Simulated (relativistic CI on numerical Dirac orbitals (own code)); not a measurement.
Radial Dirac CI calculation of Rn³⁺.

Command:

```sh
python run_levels.py task.json out
```

Input:

```
atom Rn  Z=86  charge=3  electrons=83
nucleus A=222  rms_radius_fm=5.6915
hamiltonian dirac-coulomb  breit=on  qed=on  c_scale=1
orbitals kli  potential=per-configuration
slater_scale 1
correlation none
mixing on
grid step=0.0125 r_max=64.9
scf mixing=0.1 start=green max_iterations=150 tolerance=2e-08 node_fill=0.05
configurations
  [Xe] 4f14 5d10 6s2 6p3
  [Xe] 4f14 5d10 6s 6p4
  [Xe] 4f14 5d10 6s2 6p2 6d
  [Xe] 4f14 5d10 6s2 6p 6d2
  [Xe] 4f14 5d10 6p5
end
```

Output:

```
SCF 1: [Xe] 4f14 5d10 6s2 6p3
 iter      energy (Ha)   residual   last orbital (Ha)
    1    -23542.479842   3.58e+00     -2.38613
    2    -23560.007708   3.01e+00     -2.15723
    3    -23598.359949   5.52e-01     -1.36280
    4    -23598.799884   4.04e-01     -1.38651
    5    -23599.616973   5.36e-02     -1.38514
    6    -23599.616552   1.51e-02     -1.38111
    7    -23599.617099   8.17e-03     -1.38124
    8    -23599.617801   4.20e-03     -1.38162
    9    -23599.618641   9.89e-04     -1.38237
   10    -23599.618545   3.30e-04     -1.38229
   11    -23599.618485   1.11e-04     -1.38222
   12    -23599.618499   9.36e-06     -1.38224
   13    -23599.618500   9.84e-08     -1.38225
   14    -23599.618500   7.35e-08     -1.38225
   15    -23599.618500   1.52e-09     -1.38225
SCF 2: [Xe] 4f14 5d10 6s 6p4
 iter      energy (Ha)   residual   last orbital (Ha)
    1    -23542.140997   3.57e+00     -2.38613
    2    -23559.588817   3.00e+00     -2.15642
    3    -23597.779425   5.40e-01     -1.35818
    4    -23598.156627   4.02e-01     -1.37912
    5    -23598.993117   4.90e-02     -1.38420
    6    -23598.992642   1.51e-02     -1.38042
    7    -23598.993490   7.54e-03     -1.38035
    8    -23598.993892   5.14e-03     -1.38060
    9    -23598.994823   9.57e-04     -1.38152
   10    -23598.994735   3.03e-04     -1.38143
   11    -23598.994685   1.07e-04     -1.38135
   12    -23598.994698   6.53e-06     -1.38137
   13    -23598.994699   9.59e-08     -1.38138
      ... 31 steps not shown
SCF 5: [Xe] 4f14 5d10 6p5
 iter      energy (Ha)   residual   last orbital (Ha)
    1    -23541.684761   3.56e+00     -2.38613
    2    -23559.059172   2.99e+00     -2.15568
    3    -23597.106275   5.29e-01     -1.35584
    4    -23597.428893   4.01e-01     -1.37426
    5    -23598.278500   4.55e-02     -1.38443
    6    -23598.278210   1.54e-02     -1.38089
    7    -23598.279352   7.22e-03     -1.38024
    8    -23598.279583   5.74e-03     -1.38041
    9    -23598.280511   9.52e-04     -1.38151
   10    -23598.280434   3.19e-04     -1.38142
   11    -23598.280391   9.28e-05     -1.38132
   12    -23598.280402   5.74e-06     -1.38134
   13    -23598.280402   1.18e-07     -1.38134
   14    -23598.280402   9.12e-08     -1.38134
   15    -23598.280402   5.03e-09     -1.38134
orbital energies (Ha): 5s -8.6384  5p1/2 -6.8388  5p3/2 -5.6518  5d3/2 -3.0687  5d5/2 -2.9077  6s -2.0143  6p1/2 -1.5540  6p3/2 -1.3822
configuration averages (Ha): Dirac-Coulomb, Breit, QED
  6s2 6p3                     -23599.618500   29.371369   20.394662
  6s 6p4                      -23598.994699   29.371445   20.392060
  6s2 6p2 6d                  -23598.988580   29.369829   20.394558
  6s2 6p 6d2                  -23598.316988   29.368169   20.394436
  6p5                         -23598.280402   29.371496   20.389376
levels: no., configuration, term, J, E (cm-1), weight
   1 6s2 6p3                4S*  3/2              0.0  0.45
   2 6s2 6p3                2D*  3/2          31136.3  0.51
   3 6s2 6p3                2D*  5/2          39982.1  0.99
   4 6s2 6p3                2P*  1/2          47490.5  0.98
   5 6s2 6p3                2P*  3/2          79135.3  0.56
   6 6s2 6p2 6d             4F   3/2         118113.7  0.39
   7 6s 6p4                 4P   5/2         118132.2  0.47
   8 6s2 6p2 6d             4F   5/2         133027.2  0.32
   9 6s 6p4                 4P   3/2         139926.8  0.37
  10 6s 6p4                 4P   1/2         140683.2  0.49
  11 6s2 6p2 6d             2P   3/2         150217.6  0.47
  12 6s2 6p2 6d             2F   5/2         151143.6  0.51
  13 6s2 6p2 6d             4D   1/2         151329.5  0.73
  14 6s2 6p2 6d             4D   3/2         152392.3  0.46
lowest total energy -23550.042752 Ha
end: converged
```

Against the reference input this run has: SCF mixing 0.1. The reference run ends at -23550.042752 Ha with Breit and QED terms. The change (SCF mixing 0.1) leaves the energy and the levels as they were.

With so few configurations and no correlation, terms lie too far apart (by 10 to 50 % or more near neutrality), their order can be wrong, and levels of other configurations are missing.
